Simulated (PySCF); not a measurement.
Si(F)2(OH)(SeH) (F₂H₂OSeSi), SMILES [Si](F)([SeH])(O)F. Heavy atoms are numbered as in [OH:1][Si:2]([F:3])([F:4])[SeH:5]. Hydrogens are named by the atom that carries them.

Coordinates come from a PBE0-D3(BJ)/def2-SVP optimisation. This is a generated structure with no PubChem entry under its InChIKey; it may be hypothetical. One conformer was computed; it need not be the lowest.

The numbers are results of B3LYP/def2-TZVP (PySCF), not measurements.

ESP charges are fitted to the potential on shells at 1.4 to 2.0 van der Waals radii. Atomic charges (e), one atom of each kind:

```tsv
atom	meta-Löwdin	ESP fit
O1 (OH)	…	-0.51
Si2	1.49	0.57
F3	…	-0.18
Se5 (SeH)	-0.22	-0.18
H on O1	0.37	0.37
H on Se5	…	0.14
```

### Question
Fill in the missing entries. (The exact figures need the calculation; the answer reports its results.)

### Answer

- O1 (OH), meta-Löwdin: -0.74
- F3, meta-Löwdin: -0.50
- H on Se5, meta-Löwdin: 0.08

Computed Mayer and Wiberg (Löwdin basis) orders of the bonds:
```csv
bond,Mayer,Wiberg
O1–Si2,1.24,1.72
Si2–F3,1.10,1.71
Si2–F4,1.13,1.72
Si2–Se5,1.18,1.60
```
